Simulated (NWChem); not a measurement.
System meant: C₂H₁₀BN; SMILES of its parts B.CNC

The following NWChem deck was run.

```
start job
memory heap 200 mb stack 900 mb global 1100 mb
geometry units angstroms noautoz
  B      0.107118     1.577303     0.000000
  H     -0.375533     2.058246    -1.028030
  H      1.341694     1.574045     0.000000
  H     -0.375533     2.058246     1.028030
  C      0.104191    -0.701761    -1.226236
  N     -0.337372    -0.000814     0.000000
  C      0.104191    -0.701761     1.226236
  H     -0.236623    -1.757785    -1.235929
  H      1.208979    -0.664648    -1.264845
  H     -0.290167    -0.161431    -2.105034
  H     -1.368194     0.016715     0.000000
  H     -0.236623    -1.757785     1.235929
  H      1.208979    -0.664648     1.264845
  H     -0.290167    -0.161431     2.105034
end
basis spherical
  B library def2-svp
  H library def2-svp
  C library def2-svp
  N library def2-svp
end
dft
  xc pbe0
  iterations 4
  mulliken
end
task dft energy
```

End of the output:

```
    Atom       Charge   Shell Charges
 -----------   ------   -------------------------------------------------------
    1 B    5     5.39   1.96  0.51  0.29  1.55  0.93  0.15
    2 H    1     1.05   0.64  0.39  0.03
    3 H    1     1.05   0.64  0.39  0.03
    4 H    1     1.05   0.64  0.39  0.03
    5 C    6     5.97   1.96  0.58  0.30  1.86  1.17  0.09
    6 N    7     6.86   1.97  0.72  0.38  2.22  1.51  0.06
    7 C    6     5.97   1.96  0.58  0.30  1.86  1.17  0.09
    8 H    1     0.97   0.64  0.27  0.06
    9 H    1     0.95   0.63  0.25  0.07
   10 H    1     0.95   0.63  0.25  0.07
   11 H    1     0.89   0.60  0.18  0.12
   12 H    1     0.97   0.64  0.27  0.06
   13 H    1     0.95   0.63  0.25  0.07
   14 H    1     0.95   0.63  0.25  0.07

 center of mass
 --------------
 x =  -0.01508652 y =  -0.03379320 z =   0.00000000

 moments of inertia (a.u.)
 ------------------
         395.855560489953          -0.000000000000          -0.000000000000
          -0.000000000000         223.706745416228           0.000000000000
          -0.000000000000           0.000000000000         237.792116640424

     Multipole analysis of the density
     ---------------------------------

     L   x y z        total         alpha         beta         nuclear
     -   - - -        -----         -----         ----         -------
     0   0 0 0     -0.000000    -17.000000    -17.000000     34.000000

     1   1 0 0     -0.532140     -0.266070     -0.266070      0.000000
     1   0 1 0      2.067704      1.033852      1.033852      0.000000
     1   0 0 1      0.000000      0.000000      0.000000      0.000000

     2   2 0 0    -20.831108    -24.953372    -24.953372     29.075636
     2   1 1 0      0.479253     -0.038996     -0.038996      0.557244
     2   1 0 1      0.000000      0.000000      0.000000      0.000000
     2   0 2 0    -27.570553    -78.805610    -78.805610    130.040667
     2   0 1 1     -0.000000     -0.000000     -0.000000     -0.000000
     2   0 0 2    -20.482038    -73.224936    -73.224936    125.967833

 ------------------------------------------------------------------------
 dft energy failed                                                                                  0
 ------------------------------------------------------------------------
 ------------------------------------------------------------------------
  current input line :
    30: task dft energy
 ------------------------------------------------------------------------
 ------------------------------------------------------------------------
 This type of error is most commonly associated with calculations not reaching convergence criteria
 ------------------------------------------------------------------------
 For more information see the NWChem manual at https://nwchemgit.github.io

0:dft energy failed:Received an Error in Communication
```

**Question.** Find the fault in this run and fix the input.

**Answer.** Convergence was not reached. Cause: the SCF was allowed too few iterations. This input runs:
```
start job
memory heap 200 mb stack 900 mb global 1100 mb
geometry units angstroms noautoz
  B      0.107118     1.577303     0.000000
  H     -0.375533     2.058246    -1.028030
  H      1.341694     1.574045     0.000000
  H     -0.375533     2.058246     1.028030
  C      0.104191    -0.701761    -1.226236
  N     -0.337372    -0.000814     0.000000
  C      0.104191    -0.701761     1.226236
  H     -0.236623    -1.757785    -1.235929
  H      1.208979    -0.664648    -1.264845
  H     -0.290167    -0.161431    -2.105034
  H     -1.368194     0.016715     0.000000
  H     -0.236623    -1.757785     1.235929
  H      1.208979    -0.664648     1.264845
  H     -0.290167    -0.161431     2.105034
end
basis spherical
  * library def2-svp
end
dft
  xc pbe0
  iterations 150
  mulliken
end
task dft energy
```
It converges to -161.50080 Ha (PBE0/def2-SVP).
